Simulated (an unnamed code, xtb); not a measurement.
GFN2-xTB against PBE0-D3(BJ) for [Ge5]+, multiplicity 2. Each level is taken at its own relaxed geometries (xtb for GFN2-xTB; the unnamed code for the rest; where no basis is named, def2-TZVP; DFT functionals carry a dispersion term only where D3 is named).

The structure compared is the lowest at PBE0-D3(BJ) among those that both levels reach and that pass the checks made (modes over 15 cm⁻¹, clear bonding, no singlet with degenerate open orbitals and, where defined, T1 under 0.022 for singlets or 0.03 for open shells and <S²> within 0.1 of the pure value). Its geometry at PBE0-D3(BJ):

```xyz
5

Ge     1.6470     0.0000     0.0275
Ge     0.0000     1.6622    -0.9070
Ge    -1.6470     0.0000     0.0275
Ge     0.0000    -1.6622    -0.9070
Ge     0.0000     0.0000     1.7591
```
Charge +1, spin multiplicity 2.

At GFN2-xTB another end (three-dimensional, 6 bonds (3 Ge with 2 neighbours, 2 Ge with 3 neighbours); C2) lies 3.3 kcal/mol lower (xTB's electronic state there is unchecked); it is left out because it fails a check (borderline bonding).

```tsv
quantity	GFN2-xTB	PBE0-D3(BJ)	GFN2-xTB − PBE0-D3(BJ)
shortest Ge–Ge bond (Å)	2.418	2.390	+0.028
longest Ge–Ge bond (Å)	2.516	2.520	-0.004
highest mode (cm⁻¹)	248	278	-30
harmonic zero-point energy (kcal/mol)	1.89	2.20	-0.31
```

The ab initio and DFT runs are unrestricted. Only some starts were tried; other isomers or loose complexes may lie lower. Modes are matched by rank, not by symmetry. 

PBE0-D3(BJ) is itself an approximate functional, so these are differences between two approximations. Differences are taken before rounding.
Like structures have the same bonds, angles within 12° and torsions within 30°; open shells and d-metal species must also agree within 0.045 Å and 12 % in the top mode, and such a diatomic may not be both longer by over 0.015 Å and stiffer by over 3 % at one level, to screen out the grossest mismatches of electronic state.
The multiplicity was held at 2; other spin states were not compared, and one may lie lower.
GFN2-xTB: This xTB method has no spin polarisation; the multiplicity only sets the occupations.
Bonds are judged by distance (1.2 times the sum of covalent radii, 1.32 for bridging hydrogen, 1.5 where pieces are held stiffly; atoms across a flat four-ring of two O, N, S or halogen bridges, and doubly bridged s-block atoms, are not joined).
